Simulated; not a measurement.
Values are calculated unless marked as measured or tabulated.
Species: the actinium ion Ac2+. Configuration: [Rn] 7s0.75 6d0.25 (fractional occupations, a model configuration).

Level of theory: Dirac Kohn-Sham, RPBE, spin-unpolarised, spherical densities, point nucleus; open shells fill j = l - 1/2 first (a radial shooting solver on a logarithmic mesh with Libxc functionals).

Energy parts (eV):
part                       energy
total                  -701676.47
kinetic                 846394.94
electron-nucleus      -1798216.56
Hartree                 262413.99
exchange-correlation    -12268.85

Orbitals (lengths in bohr, moments of r in powers of bohr; r(max) is where P^2 peaks):
orbital,occ.,eigenvalue (eV),<r^4>,<r>,<r^2>,r(max),small-component weight
1s1/2,2,-106908.1,2.327e-07,0.01431,0.0002867,0.008599,1.18e-01
2s1/2,2,-19725.35,0.00003213,0.05940,0.004250,0.05100,2.77e-02
2p1/2,2,-18994.40,0.00001858,0.04832,0.002950,0.03671,2.78e-02
2p3/2,4,-15743.18,0.00003335,0.05815,0.004120,0.04527,2.38e-02
3s1/2,2,-4927.894,0.001147,0.1545,0.02749,0.1437,9.44e-03
3p1/2,2,-4597.334,0.0009798,0.1455,0.02479,0.1334,9.39e-03
3p3/2,4,-3854.884,0.001502,0.1632,0.03097,0.1504,8.22e-03
3d3/2,4,-3327.580,0.0009603,0.1410,0.02335,0.1160,8.11e-03
3d5/2,6,-3174.502,0.001087,0.1463,0.02500,0.1206,7.81e-03
4s1/2,2,-1234.512,0.02377,0.3374,0.1287,0.3208,3.37e-03
4p1/2,2,-1087.375,0.02447,0.3365,0.1290,0.3172,3.27e-03
4p3/2,4,-897.2136,0.03629,0.3723,0.1575,0.3507,2.82e-03
4d3/2,4,-661.7214,0.03908,0.3710,0.1587,0.3393,2.61e-03
4d5/2,6,-626.4870,0.04368,0.3819,0.1680,0.3491,2.50e-03
4f5/2,6,-317.9411,0.05058,0.3761,0.1665,0.3000,2.16e-03
4f7/2,8,-309.0669,0.05346,0.3817,0.1714,0.3043,2.11e-03
5s1/2,2,-275.2081,0.4596,0.7148,0.5713,0.6751,1.04e-03
5p1/2,2,-219.9437,0.5671,0.7481,0.6285,0.6980,9.44e-04
5p3/2,4,-177.3381,0.8516,0.8280,0.7696,0.7700,7.96e-04
5d3/2,4,-96.9967,1.576,0.9446,1.015,0.8439,6.11e-04
5d5/2,6,-90.8266,1.786,0.9741,1.079,0.8683,5.78e-04
6s1/2,2,-53.8410,11.59,1.598,2.848,1.465,2.43e-04
6p1/2,2,-38.4561,19.00,1.792,3.599,1.611,1.92e-04
6p3/2,4,-31.5838,30.07,2.009,4.522,1.800,1.54e-04
6d3/2,0.25,-14.2516,139.7,2.863,9.354,2.405,7.54e-05
6d5/2,0,-13.6782,160.1,2.964,10.02,2.490,7.06e-05
7s1/2,0.75,-14.2931,348.9,3.753,15.68,3.423,4.86e-05
7p1/2,0,-10.8296,673.0,4.431,21.83,4.035,3.47e-05
7p3/2,0,-9.7637,949.6,4.855,26.13,4.491,2.94e-05

The highest occupied level is 6d3/2 at -14.252 eV. Summed over all electrons, <r^2> = 66.75 bohr^2, which gives a Langevin (diamagnetic) susceptibility term of -52.9 x 10^-6 cm^3/mol.

The calculation behind this took 0.22 s of wall time on one thread (processor not recorded).
